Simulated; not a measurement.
Two isomers of CH7AlClNSi: A = `[NH2][Al]([Cl])[CH2][SiH3]`, B = `[CH3][AlH][NH][SiH2]Cl`.

Gas-phase electronic energies from the program, PBE0-D4/def2-TZVP geometries. CCSD(T)/CBS is the MP2 limit (def2-TZVPP, def2-QZVPP) plus CCSD(T) − MP2 in def2-TZVPP, frozen cores. Functionals use def2-TZVPP. One conformer a species, not always the lowest.

Q: Which isomer does CCSD(T)/CBS put lower? Give the gap. (An estimate is asked.)

A: the program gave: A, by 16.3 kJ/mol.

Q: Give E(B) − E(A) in kJ/mol with HF/def2-TZVPP, CCSD/def2-TZVPP, CCSD(T)/def2-TZVPP, PBE-D4, MP2/def2-TZVPP, r2SCAN-D4, ωB97M-V. (An estimate is asked.)

A: the program gave: HF/def2-TZVPP 10.2, CCSD/def2-TZVPP 16.6, CCSD(T)/def2-TZVPP 17.0, PBE-D4 18.3, MP2/def2-TZVPP 15.8, r2SCAN-D4 18.6, ωB97M-V 14.3. None reverses the order clearly.

Largest T1 diagnostic: 0.010.

In def2-TZVPP, CCSD(T) changes the Hartree–Fock value by +6.8 kJ/mol (the triples alone add +0.4 kJ/mol) and MP2 changes it by +5.6 kJ/mol.

Wall times of runs on species here (12 atoms): PBE-D4/def2-TZVPP single point (2 runs), 3.6 s each; CCSD(T)/def2-TZVPP single point (2 runs), 4.2 min each. They ran on 4 threads of Arm Neoverse V1. The hosts were shared, and the program was a development build.
